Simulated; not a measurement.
Caution: the highest occupied level lies above zero: the isolated polyanion is unbound against loss of an electron, or held by its Coulomb barrier alone, so the level follows the basis.  The multiplicity was assumed; other spin states weren't computed.

# [VO(catecholate)2]2- (charge -2, multiplicity 2)

The numbers are results of PBE0-D3(BJ)/def2-SVP // PBE-D3(BJ)/def2-SVP, not measurements.

```
Item                                                         Result
-------------------------------------  ----------------------------
highest occupied spin orbital                               1.90 eV
charge on the central atom (Mulliken)                        0.93 e
total energy                                          -1780.5902 Ha
cost                                   very roughly 80 core-seconds
```

```xyz
26

V     -0.2454     0.2508     1.1013
O     -1.8784     0.5958    -0.0009
C     -1.8675     1.7620    -0.6205
C     -2.9387     2.3054    -1.3636
C     -2.8143     3.5664    -2.0001
C     -1.6174     4.2919    -1.8984
C     -0.5274     3.7671    -1.1587
C     -0.6273     2.5138    -0.5151
O      0.3296     1.9342     0.1867
O      1.6547    -0.3669     1.0058
C      1.7879    -1.6805     0.9780
C      3.0131    -2.3814     1.0301
C      3.0412    -3.7983     0.9820
C      1.8442    -4.5237     0.8804
C      0.6016    -3.8428     0.8257
C      0.5476    -2.4322     0.8729
O     -0.5535    -1.7051     0.8184
O     -0.5856     0.5981     2.6272
H     -3.8713     1.7186    -1.4341
H     -3.6647     3.9755    -2.5756
H     -1.5202     5.2754    -2.3934
H      0.4230     4.3218    -1.0691
H      3.9442    -1.7931     1.1075
H      4.0100    -4.3286     1.0258
H      1.8654    -5.6282     0.8439
H     -0.3505    -4.3958     0.7435
```
Charge -2, spin multiplicity 2.
